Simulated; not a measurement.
Kinetic energies: the exact non-interacting value of the Kohn-Sham orbitals and orbital-free approximations, as 100 (|E| - |E exact|)/|E exact|, negative where the magnitude is too small. Species: Rf3+ [Rn] 5f14 7s1; As [Ar] 3d10 4s2 4p3. Method: non-relativistic Kohn-Sham, exchange-only PBE, spin-polarised, spherical densities, point nucleus; computed with a radial shooting solver on a logarithmic mesh with Libxc functionals. Every spin shell is full or empty, so the densities are truly spherical. Functionals are evaluated on that one density, not self-consistently.

functional,Rf3+,As
exact (hartree),34333.3,2233.97
Thomas-Fermi,-4.23,-6.09
TF + vW,+28.17,+41.67
TF + vW/9,-0.63,-0.78
TF + vW/5,+2.25,+3.46
LC94,+0.04,-0.02
revAPBEK,+0.18,+0.29
LKT,+14.43,+22.52
PG1,+11.22,+17.81

Of two timed runs behind this, the shorter took 0.27 s of wall time and the longer 0.51 s, on one thread (processor not recorded).
